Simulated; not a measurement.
Ag(CO)(CN) (AgC2NO). Charge 0, multiplicity 3. Geometry PBE0-D4/def2-SVP, that of the neutral singlet; atoms count from 1.

```xyz
5

Ag   -0.002    0.002   -0.004
C     0.807    1.084   -1.527
O     1.256    1.682   -2.367
C    -0.801   -1.075    1.512
N    -1.260   -1.694    2.385
```

In the def2 sets Ag takes a core potential; there is no spin–orbit coupling. At PBE0-D4/def2-TZVP a singlet of charge 0 lies 4.48 eV below the triplet at the same geometry.

(1) Estimate the Mulliken populations from the PBE0/def2-TZVP orbitals of the program.

(2) Where does the spin sit?

(3) And the Mayer bond orders between heavy atoms (over 0.3)?

## Answers

(1) 
| atom | charge (e) | spin (α − β) | d electrons |
| --- | --- | --- | --- |
| Ag1 | 0.40 | 1.13 | 9.41 |
| C2 | -0.13 | 0.43 | – |
| O3 | -0.03 | 0.17 | – |
| C4 | -0.21 | 0.15 | – |
| N5 | -0.02 | 0.12 | – |
Mulliken values depend strongly on the basis.

(2) Summed by element: Ag 1.13, C 0.58, O 0.17, N 0.12, of 2 unpaired in all. Largest on single atoms: Ag1 1.13, C2 0.43, O3 0.17.

(3) Ag1–C2 1.03 (2.04 Å); Ag1–C4 0.84 (2.02 Å); C2–O3 2.25 (1.12 Å); C4–N5 2.87 (1.16 Å).
